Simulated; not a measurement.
The cadmium ion Cd31+, 17 electrons, occupied as [Ne] 3s1 3p5 3d1 (not the ground configuration).

All-electron calculation, scalar-relativistic Kohn-Sham, LDA (Slater exchange, Perdew-Wang correlation), spin-polarised, spherical densities, point nucleus; open shells are filled with parallel spins first (spin-orbit coupling, left out, can overturn this in heavy ions). Program: a radial shooting solver on a logarithmic mesh with Libxc functionals.

Energy parts (Ry):
total: -9737.22065
kinetic: 10181.38056
electron-nucleus: -21367.58714
Hartree: 1641.90902
exchange-correlation: -192.92308

Orbitals (lengths in bohr, moments of r in powers of bohr; r(max) is where P^2 peaks):
orbital  occ.  eigenvalue (Ry)      <r^4>   r(max)  <1/r>
1s up       1        -2064.898  4.074e-06  0.01970  50.59
1s down     1        -2064.562  4.073e-06  0.01970  50.59
2s up       1        -403.2390  0.0006811   0.1109  11.63
2s down     1        -402.6880  0.0006785   0.1108  11.63
2p up       3        -374.5946  0.0004825  0.08856  11.20
2p down     3        -374.0836  0.0004805  0.08855  11.21
3s up       1        -149.4609    0.02082   0.3043  4.583
3s down     0        -148.3469    0.02102   0.3045  4.571
3p up       3        -140.3188    0.01985   0.2934  4.423
3p down     2        -139.2018    0.02005   0.2936  4.413
3d up       1        -128.3808    0.01374   0.2356  4.226
3d down     0        -127.2927    0.01385   0.2351  4.227
4s up       0        -76.27312     0.2515   0.6182  2.389
4s down     0        -75.89386     0.2554   0.6205  2.377
4p up       0        -72.57237     0.2598   0.6193  2.317
4p down     0        -72.19965     0.2642   0.6218  2.307

The highest occupied level is 3d up at -1746.7 eV. The configuration is held as typed, so some empty levels lie below it. Spin moment in Bohr magnetons: 3. Summed over all electrons, <r^2> = 0.9192 bohr^2, which gives a Langevin (diamagnetic) susceptibility term of -0.728 x 10^-6 cm^3/mol. The density falls to 0.001 e/bohr^3 at r = 0.91 bohr.

Time and hardware: the calculation behind this took 0.18 s (wall time) on one thread (processor not recorded).
